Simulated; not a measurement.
Stepwise reaction of `C[O][Zn][O]C` with hydrogen, as a gas-phase model of exchange steps in deposition or etching. ΔE in kJ/mol; ΔG adds harmonic PBE0-D4 terms to CCSD(T)/CBS, at 1 bar.

Program: an electronic-structure code. Geometries: PBE0-D4/def2-TZVP. ΔE: electronic, gas phase. CCSD(T)/CBS is the MP2 limit (def2-TZVPP, def2-QZVPP) plus CCSD(T) − MP2 in def2-TZVPP, frozen cores. This one scheme is used for every species. Functionals use def2-TZVPP. B3LYP here is the variant with VWN-RPA as its local correlation; programs differ in this. Scalar relativity is left out up to krypton. Each species was taken in one conformer, which may not be the lowest.

```csv
step,reaction,PBE-D4,B3LYP-D4,ωB97M-V,CCSD(T)/CBS,ΔG(600 K)
2,`C[O][ZnH]` + H₂ → `[ZnH2]` + CH₃OH,23.0,22.8,17.4,27.1,34.6
```

Q: Give the row of step 1, `C[O][Zn][O]C` + H₂ → `C[O][ZnH]` + CH₃OH. (An estimate is asked.)

A: The calculation gave: 
```json
{"step": "1", "reaction": "`C[O][Zn][O]C` + H₂ → `C[O][ZnH]` + CH₃OH", "PBE-D4": "-5.4", "B3LYP-D4": "-5.2", "ωB97M-V": "-10.1", "CCSD(T)/CBS": "1.8", "ΔG(600 K)": "-3.4"}
```

Q: By hand: ΔE of the 2 steps together at CCSD(T)/CBS.

A: (1.8) + (27.1) = 28.9 kJ/mol, or 14.5 kJ/mol a step.

In ΔE each step is higher than the one before. ΔG lies between -3.4 and 34.6 kJ/mol a step. PBE-D4 differs from CCSD(T)/CBS by -7.2 to -4.1 kJ/mol a step. Isolated molecules leave out the surface, adducts and barriers. Largest T1 diagnostic: 0.017.

Wall-clock times of runs on species here (2 to 11 atoms): PBE0-D4/def2-TZVPP single point (5 runs), 0.05 to 3.7 s each on 2 to 4 threads; CCSD(T)/def2-QZVPP single point (2 runs), 0.15 to 87 s each on 2 threads. They ran on AMD EPYC 7R13 or Arm Neoverse V2 (where recorded). Some hosts were shared, so the times are rough. The program was a development build.
